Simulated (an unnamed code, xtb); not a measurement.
One start relaxed at several levels (xtb for GFN2-xTB, else the unnamed code in def2-TZVP; correlated levels with the program's default frozen cores; the unnamed code runs restricted): C3H2Si, drawn as [C]=CC#[SiH].

```xyz
6

C      0.0722    -0.6612     1.0927
C      0.0281     0.0770    -0.1374
Si    -0.0165     0.8739    -1.4659
C     -1.0412    -0.8841     1.7730
H      1.0163    -1.0356     1.4640
H     -0.0588     1.6299    -2.7263
```
Charge 0, spin multiplicity 1.

MP2 started from a stationary point reached with PBE/def2-TZVP. Bonds are judged by distance (1.2 times the sum of covalent radii, 1.32 for bridging hydrogen, 1.5 where pieces are held stiffly; atoms across a flat four-ring of two O, N, S or halogen bridges, and doubly bridged s-block atoms, are not joined).

```tsv
level	first stationary point	lowering from it (kcal/mol)	final structure	point group	C–C bonds (Å)	C–Si bonds (Å)	C–H bonds (Å)	lowest mode (cm⁻¹)	rough cost (core-s, shared machine)
GFN2-xTB	minimum	0.0	formed C–C (bonds: 3 C–C, 1 C–H, 1 C–Si, 1 H–Si)	C1	1.372 to 1.465	1.825	1.065	190	-
PBE	minimum	0.0	C1=C2[SiH]=C12	Cs	1.366 to 1.521	1.923	1.084	344	200
PBE0	minimum	0.0	C1=C2[SiH]=C12	Cs	1.352 to 1.503	1.917	1.077	352	200
MP2	minimum	0.0	C1=C2[SiH]=C12	Cs	1.361 to 1.539	1.934	1.077	345	300 (from a pre-relaxed start)
```

GFN2-xTB: Another start of this set ends 26.3 kcal/mol lower at this level (C#CC#[SiH]; Cs).
GFN2-xTB, PBE, PBE0: The run left the plane of its flat start without a push: numerical noise or an electronic solution of lower symmetry broke it.
PBE: Another start of this set ends 1.38 kcal/mol lower at this level (C#CC#[SiH]; Cs).
